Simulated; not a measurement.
All-electron atom: Bh in [Rn] 5f14 6d5.5 7s1.5 (fractional occupations, a model configuration).

All-electron calculation, Dirac Kohn-Sham, BLYP, spin-unpolarised, spherical densities, finite nucleus; open shells fill j = l - 1/2 first; Fermi nuclear charge, rms radius 5.97 fm (estimated from 0.836 A^(1/3) + 0.57 fm). Program: a radial shooting solver on a logarithmic mesh with Libxc functionals.

Energy parts (Ry):
| part | energy |
|---|---|
| total | -83588.6844 |
| kinetic | 113734.0328 |
| electron-nucleus | -226335.6391 |
| Hartree | 30297.7100 |
| exchange-correlation | -1284.7881 |

Orbitals (lengths in bohr, moments of r in powers of bohr):
orbital  occ.  eigenvalue (Ry)   <1/r>       <r^4>
1s1/2       2        -12440.19   166.1   8.337e-08
2s1/2       2        -2472.073   43.79  0.00001033
2p1/2       2        -2403.073   44.12   5.526e-06
2p3/2       4        -1786.255   27.22  0.00001445
3s1/2       2        -653.0742   15.53   0.0003693
3p1/2       2        -619.8722   15.52   0.0003014
3p3/2       4        -472.3213   11.02   0.0006032
3d3/2       4        -420.2107   10.92   0.0003668
3d5/2       6        -393.5760   10.19   0.0004400
4s1/2       2        -181.0198   6.638    0.007022
4p1/2       2        -165.0610   6.549    0.006842
4p3/2       4        -123.8174   5.014     0.01250
4d3/2       4        -98.84078   4.845     0.01208
4d5/2       6        -91.86750   4.584     0.01404
4f5/2       6        -58.99420   4.362     0.01204
4f7/2       8        -56.98408   4.265     0.01291
5s1/2       2        -44.24556   3.049      0.1066
5p1/2       2        -37.32373   2.943      0.1189
5p3/2       4        -25.97537   2.346      0.2190
5d3/2       4        -15.87308   2.135      0.3089
5d5/2       6        -14.22957   2.027      0.3653
5f5/2       6         -2.66416   1.594       1.167
5f7/2       8         -2.36424   1.550       1.323
6s1/2       2         -6.99201   1.305       2.213
6p1/2       2         -4.71102   1.185       3.227
6p3/2       4         -2.69135  0.9235       7.559
6d3/2       4         -0.33755  0.6079       64.15
6d5/2     1.5         -0.22443  0.5477       110.2
7s1/2     1.5         -0.49843  0.4312       158.2

The highest occupied level is 6d5/2 at -3.053 eV. Summed over all electrons, <r^2> = 84.51 bohr^2, which gives a Langevin (diamagnetic) susceptibility term of -66.9 x 10^-6 cm^3/mol. The density falls to 0.001 e/bohr^3 at r = 4.73 bohr. The electron density at the nucleus is 2.245e+07 e/bohr^3.

Run time: the run behind this took 0.26 s (wall time) on one thread (processor not recorded).
